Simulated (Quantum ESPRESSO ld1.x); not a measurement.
Sm3+, 59 electrons, occupied as [Xe] 4f5. All-electron calculation, scalar-relativistic Kohn-Sham, LDA (Slater exchange, Perdew-Zunger correlation), spin-polarised, spherical densities, point nucleus; open shells are filled with parallel spins first. Program: ld1.x of Quantum ESPRESSO 7.5.

X-ray form factor f0, the Fourier transform of the density (f0(0) = 59):

sin(theta)/lambda (1/angstrom),f0 (electrons)
0.05,58.344
0.1,56.494
0.15,53.766
0.2,50.552
0.25,47.215
0.3,44.006
0.4,38.410
0.5,33.908
0.6,30.187
0.8,24.326
1,20.234
1.25,16.977
1.5,14.746
2,11.027

The calculation behind this took 0.98 s on one thread (processor not recorded).
